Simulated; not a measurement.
Input:

Input:
```yaml
crystal:
  periodic: [false, false, false]
  atoms:
    - {symbol: Mn, position_ang: [-0.00000000, -0.00000000, -0.39540770]}
    - {symbol: O, position_ang: [0.00000000, 0.00000000, 1.23564905]}
basis:
  gaussian:
    orbitals: def2-TZVPD
hamiltonian:
  xc: {name: HSE06}
magnetization: {spin_polarized: true, initial_magnetization: 5}
output: {forces: true}
```

Task: Predict the final energy.

Result: -1225.91867 Eh (HSE06/def2-TZVPD). The basis has 88 functions.

The determinant is spin-contaminated: <S^2> is 8.86 against 8.75 for a pure state.
